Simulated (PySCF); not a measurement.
Isomers of C5H4ClN.

All values: PBE0/def2-SVPD (PySCF) at GFN2-xTB geometries, gas phase, one conformer each. Core orbitals are frozen in the response; Δα² is half the sum of the squared differences of the principal polarisabilities.

Question: Rank by HOMO–LUMO gap, lowest first.
A. `Clc1ccncc1`
B. 3-chloropyridine (`Clc1cccnc1`)
C. `[CH:1]#[C:2]/[C:3](=[CH:4]\[Cl:5])[N:6]=[CH2:7]` with C2–C3–N6–C7 -1°

Answer: C (5.25 eV), B (6.39 eV), A (6.55 eV).

Question: Rank by polarisability anisotropy Δα, highest first.
A. `Clc1ccncc1`
B. 3-chloropyridine (`c1ccncc1Cl`)
C. `[CH:1]#[C:2]/[C:3](=[CH:4]\[Cl:5])[N:6]=[CH2:7]` with C2–C3–N6–C7 -1°

Answer: C (9.39 Å³), B (7.39 Å³), A (6.92 Å³).

Question: Rank by HOMO energy, highest first.
A. `Clc1ccncc1`
B. `Clc1ccccn1`
C. `[CH:1]#[C:2]/[C:3](=[CH:4]\[Cl:5])[N:6]=[CH2:7]` with C2–C3–N6–C7 -1°

Answer: C (-7.04 eV), B (-7.59 eV), A (-7.73 eV).

All values together:

```tsv
SMILES	μ (D)	HOMO (eV)	LUMO (eV)	α (Å³)	Δα (Å³)
C#C/C(=C\Cl)N=C	1.68	-7.04	-1.80	12.75	9.39
Clc1ccccn1	3.34	-7.59	-1.20	11.28	7.38
Clc1cccnc1	2.04	-7.60	-1.21	11.23	7.39
Clc1ccncc1	0.63	-7.73	-1.17	11.19	6.92
```

Conformers: `[CH:1]#[C:2]/[C:3](=[CH:4]\[Cl:5])[N:6]=[CH2:7]` with C2–C3–N6–C7 -1°.

Time and hardware: 4 timed runs behind this (TDDFT PBE0/def2-SVPD; inputs of 11 atoms) took 15 to 38 s of wall time each, on one thread of Arm Neoverse N1 (where recorded). Some hosts were shared, so the times are rough.
